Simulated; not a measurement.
## Redistribution: C2H4FI + C2H5I → C2H3FI2 + C2H6

Species: C2H4FI (1-fluoro-2-iodoethane) `FCCI`, singlet; C2H5I (iodoethane) `CCI`, singlet; C2H3FI2 `FC(I)CI`, singlet; C2H6 (ethane) `CC`, singlet. The partners trade H for I; both sit on C, so the bond types are kept.

Shapes, held fixed at every level: PBE0-D4/def2-TZVP. Flexible molecules stand in one conformer, not always the lowest. Programs: an electronic-structure code. The zero-point and thermal change to 298 K, harmonic and unscaled (PBE0-D4/def2-TZVP), is -2.4 kJ/mol.

| level | kind | ΔH(298 K) (kJ/mol) | less CCSD(T)/def2-TZVPP | core time (sum over the molecules) |
| --- | --- | --- | --- | --- |
| HF/def2-SVP | Hartree–Fock | +17.5 | +12.0 | – |
| PBE0-D4/def2-TZVPP | global hybrid | +0.8 | -4.7 | 29 s |
| r2SCAN0-D4/def2-TZVPP | global hybrid | +1.5 | -4.0 | 44 s |
| wB97X-V/def2-TZVPP | range-separated hybrid | +5.5 | 0.0 | 72 s |
| MP2/def2-SVP | perturbation theory | +0.5 | -5.0 | – |
| CCSD(T)/def2-SVP | coupled cluster or CI | +2.1 | -3.4 | 76 s |
| CCSD(T)/def2-TZVPP | coupled cluster or CI | +5.5 | 0.0 | 31 min |

The highest level, CCSD(T)/def2-TZVPP, gives ΔH(298 K) = +5.5 kJ/mol; the levels span +0.5 to +17.5. The column of differences is taken from that level and isn't an error. No measured value is set beside it here. For atoms past krypton def2 sets carry core potentials with scalar relativity. Outer-core shells of I are correlated, in sets that cover them unevenly. Core time is wall time times threads, on shared x86 and Arm servers, and rough.

Cost: 24 timed runs behind this (inputs of 8 atoms) took 0.5 s to 6.3 min of wall time each (median 5.8 s), on 2 to 4 threads of Arm Neoverse V2 (where recorded). Of these: PBE0-D4/def2-TZVPP single point (4 runs), 0.65 to 3.7 s each; PBE0-D4/def2-TZVP vibrational analysis (4 runs), 20 s to 2.6 min each. The times give a sense of scale, and aren't a controlled comparison. Some hosts were shared, so the times are rough. The program was a development build.
